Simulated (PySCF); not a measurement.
Diatomics of Tl with the halogens

PBE with double-zeta basis sets in PySCF, for the lowest determinant that a PBE0 search found; no spin–orbit coupling. De refers to high-spin ground-configuration atoms. A positive dipole means M(−)Tl(+).

```tsv
M	basis	state (unpaired electrons)	Re (Å)	ωe (cm⁻¹)	De (eV)	μ (D)
F	def2-SVP	singlet (closed shell)	2.116	492	5.31	3.35
Cl	def2-SVP	singlet (closed shell)	2.537	289	4.50	3.84
Br	def2-SVP	singlet (closed shell)	2.686	190	4.14	4.09
At	def2-SVP	singlet (closed shell)	2.964	123	3.47	3.99
```

**Question.** The row for M = I is missing. Estimate Re, ωe and De as the mean of the rows for Br and At, and compare with the calculation.

**Answer.** The means are 2.825 Å, 156 cm⁻¹ and 3.80 eV. PBE in def2-SVP gives TlI as a singlet (closed shell) with Re = 2.885 Å, ωe = 146 cm⁻¹, De = 3.68 eV, so the estimate is off by -6.0 pm, +7 % and +0.13 eV.

These are scalar-relativistic numbers at best; spin–orbit coupling would shift them, the dissociation energy most.
